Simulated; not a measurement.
`[Cl][Ti]([Cl])([Cl])[Cl]` and `[CH3][Ti]([Cl])([Cl])[Cl]` differ in one atom or group.

PBE0-D4/def2-TZVP geometries, multiplicity 1.

Scalar relativity is left out up to krypton.

```tsv
property	`[Cl][Ti]([Cl])([Cl])[Cl]`
HOMO energy (ωB97M-V/def2-TZVPP) / eV	-11.80
HOMO–LUMO gap (PBE0/def2-TZVPP) / eV	5.90
HOMO energy (PBE/def2-TZVPP) / eV	-8.25
HOMO–LUMO gap (ωB97M-V/def2-TZVPP) / eV	10.21
size of the dipole moment (PBE/def2-TZVPP) / D	0.00
HOMO energy (PBE0/def2-TZVPP) / eV	-9.63
```

What does the change do to each property? (Estimate.)

Computed: 
```json
{"property": "HOMO energy (ωB97M-V/def2-TZVPP) / eV", "`[CH3][Ti]([Cl])([Cl])[Cl]`": "-11.35", "shift": "0.45"}
{"property": "HOMO–LUMO gap (PBE0/def2-TZVPP) / eV", "`[CH3][Ti]([Cl])([Cl])[Cl]`": "5.84", "shift": "-0.06"}
{"property": "HOMO energy (PBE/def2-TZVPP) / eV", "`[CH3][Ti]([Cl])([Cl])[Cl]`": "-7.40", "shift": "0.85"}
{"property": "HOMO–LUMO gap (ωB97M-V/def2-TZVPP) / eV", "`[CH3][Ti]([Cl])([Cl])[Cl]`": "10.47", "shift": "0.26"}
{"property": "size of the dipole moment (PBE/def2-TZVPP) / D", "`[CH3][Ti]([Cl])([Cl])[Cl]`": "1.34", "shift": "1.34"}
{"property": "HOMO energy (PBE0/def2-TZVPP) / eV", "`[CH3][Ti]([Cl])([Cl])[Cl]`": "-8.94", "shift": "0.69"}
```

With PBE0 the HOMO rises by 0.69 eV and the LUMO rises by 0.63 eV, so the gap narrows by about 0.06 eV. PBE moves the HOMO by 0.85 eV and ωB97M-V by 0.45 eV. The zero-point energy changes by 86.9 kJ/mol with +9 modes.

Wall-clock times of runs on species here (5 to 8 atoms): PBE0-D4/def2-TZVPP single point (2 runs), 4.3 to 5 s each; B97M-V/def2-TZVPP single point (2 runs), 8.5 to 11 s each; wB97M-V/def2-TZVPP single point (2 runs), 14 to 19 s each; PBE0-D4/def2-TZVP relaxation (2 runs), 19 s each; PBE0-D4/def2-TZVP vibrational analysis (2 runs), 1.8 to 2.2 min each. They ran on 4 threads of AMD EPYC 7R43 or Arm Neoverse V2. The hosts were shared, and the program was a development build.
